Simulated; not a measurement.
Species: the samarium ion Sm5+. Configuration: [Kr] 4d10 4f4 5s2 5p5 (not the ground configuration). Method: scalar-relativistic Kohn-Sham, PBE, spin-polarised, spherical densities, finite nucleus; open shells are filled with parallel spins first (spin-orbit coupling, left out, can overturn this in heavy ions); Fermi nuclear charge, rms radius 5.0819 fm; computed with a radial shooting solver on a logarithmic mesh with Libxc functionals.

Normalised radial functions P(r) = r R(r), r in bohr:

r,4d down,5p down,4f down
0.0008095,0.0000,0.0007,0.0000
0.001227,0.0000,0.0014,0.0000
0.001845,0.0000,0.0027,0.0000
0.002797,0.0001,0.0056,0.0000
0.004207,0.0004,0.0111,0.0000
0.006377,0.0012,0.0223,0.0000
0.009666,0.0038,0.0436,0.0000
0.01454,0.0113,0.0801,0.0001
0.02204,0.0327,0.1374,0.0005
0.0334,0.0886,0.2051,0.0021
0.05023,0.2124,0.2368,0.0083
0.07614,0.4410,0.1456,0.0310
0.1145,0.7070,-0.1095,0.0982
0.1736,0.7367,-0.3383,0.2666
0.2631,0.1358,-0.1227,0.5749
0.3957,-0.8839,0.4123,0.9298
0.5998,-1.3683,0.3527,1.0998
0.9093,-0.8801,-0.4996,0.9144
1.367,-0.2672,-0.9676,0.5419
2.073,-0.0303,-0.5777,0.2021
3.117,-0.0009,-0.1272,0.0392
4.725,0.0000,-0.0068,0.0024

4d down: eigenvalue -194.82 eV, 1 radial node at r = 0.279 bohr, <r> = 0.663 bohr, 90 % of the charge inside 0.993 bohr. 5p down: eigenvalue -77.662 eV, 3 radial nodes at r = 0.0983, 0.290, 0.727 bohr, <r> = 1.50 bohr, 90 % of the charge inside 2.15 bohr. 4f down (empty): eigenvalue -65.608 eV, 0 radial nodes, <r> = 0.837 bohr, 90 % of the charge inside 1.39 bohr.

Cost: the run behind this took 0.26 s (wall time) on one thread (processor not recorded).
